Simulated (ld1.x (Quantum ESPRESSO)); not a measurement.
# N (Z = 7): TM pseudisation with Wu–Cohen, non-relativistic reference atom.

| Quantity | Value |
| --- | --- |
| Element | N |
| Generator | ld1.x (Quantum ESPRESSO) 7.5 |
| Type | norm-conserving Troullier–Martins (Kleinman–Bylander form) |
| Functional | Wu–Cohen |
| Relativity | non-relativistic |
| Frozen core | [He] |
| Valence charge | 5 |
| Reference configuration | 2s1 2p4 |
| Partial waves | 2p (bound): rc 2.00 bohr; 3d channel at 0.45 Ry: rc 1.65 bohr; 2s (bound): rc 1.10 bohr |
| Local potential | the s channel |
| Core correction | a·sin(br)/r model core inside 1.10 bohr |

All-electron outer shells of the reference configuration (Wu–Cohen, non-relativistic, ld1.x):

| shell | level (eV) | outermost node (bohr) | outermost maximum (bohr) |
| --- | --- | --- | --- |
| 2s | -18.89 | 0.32 | 1.02 |
| 2p | -7.48 | – | 0.97 |

Calculated quality:

```json
{
 "Cutoffs needed": "40 Ry and 100 Ry (the cutoffs (Ry, on a coarse ladder) from which the occupation-weighted sum of valence levels, in a spherical-Bessel basis at the reference potential, stays within 10 and 1 mRy of its value at 400 Ry)",
 "Ghost test": "no extra level below or beside the all-electron valence levels (p, d, s, f tested) (spherical-Bessel basis up to 400 Ry, 20 bohr box)",
 "Largest excitation error": "+3586 meV (all-electron minus pseudo) for 2s1 2p0, out of 7 test configurations"
}
```

Generation and tests took about 0.57 s on one core of a shared server CPU.
